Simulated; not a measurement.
BeO (SMILES [Be]=[O]), singlet, at a GFN2-xTB geometry (such geometries of metal compounds can be far from the true shape), with bond 2-1 at 2.2 times its length.

The input:
Input:
```yaml
crystal:
  periodic: [false, false, false]
  atoms:
    - {symbol: Be, position_ang: [-0.00000000, -0.00000000, -0.86305072]}
    - {symbol: O, position_ang: [0.00000000, 0.00000000, 1.98501666]}
basis:
  gaussian:
    orbitals: cc-pVDZ
hamiltonian:
  xc: hf
```

**Question.** Estimate the number of basis functions that HF/cc-pVDZ returns for this input.

**Answer.** 28

**Question.** Give the total energy of the closed-shell solution (S² = 0) at the level HF/cc-pVDZ. With the bond stretched this far, solutions with broken spin symmetry can lie lower.

**Answer.** -89.2430 Eh
